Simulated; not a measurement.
cis-Pt(CN)2(PF3)2 (P₂PtC₂N₂F₆). The state is a singlet with charge 0. Geometry PBE-D4/def2-SVP; atoms count from 1.

Cartesian coordinates in Å:
```
Pt -0.251 -0.439 0.197
C -0.458 -1.265 2.004
N -0.550 -1.714 3.088
C -1.358 -1.910 -0.580
N -2.004 -2.753 -1.085
P -0.140 0.331 -1.939
F 0.486 -0.647 -3.018
F 0.693 1.655 -2.243
F -1.515 0.697 -2.639
P 0.978 1.135 1.282
F 0.251 1.933 2.443
F 1.592 2.347 0.449
F 2.275 0.630 2.042
```

In the def2 sets Pt takes a core potential; there is no spin–orbit coupling.

Q: Estimate the Mulliken populations from the PBE0/def2-TZVP orbitals of the program.

A: 
```tsv
atom	charge (e)	d electrons
Pt1	0.45	8.33
C2	-0.35	–
N3	-0.09	–
C4	-0.35	–
N5	-0.09	–
P6	0.76	–
F7	-0.18	–
F8	-0.19	–
F9	-0.18	–
P10	0.76	–
F11	-0.18	–
F12	-0.19	–
F13	-0.18	–
```
Mulliken values depend strongly on the basis.

Q: And the Mayer bond orders between heavy atoms (over 0.3)?

A: Pt1–C2 0.75 (2.00 Å); Pt1–C4 0.75 (2.00 Å); Pt1–P6 0.91 (2.27 Å); Pt1–P10 0.91 (2.27 Å); C2–N3 2.94 (1.18 Å); C4–N5 2.94 (1.18 Å); P6–F7 1.18 (1.59 Å); P6–F8 1.15 (1.59 Å); P6–F9 1.18 (1.59 Å); P10–F11 1.18 (1.59 Å); P10–F12 1.15 (1.59 Å); P10–F13 1.18 (1.59 Å).
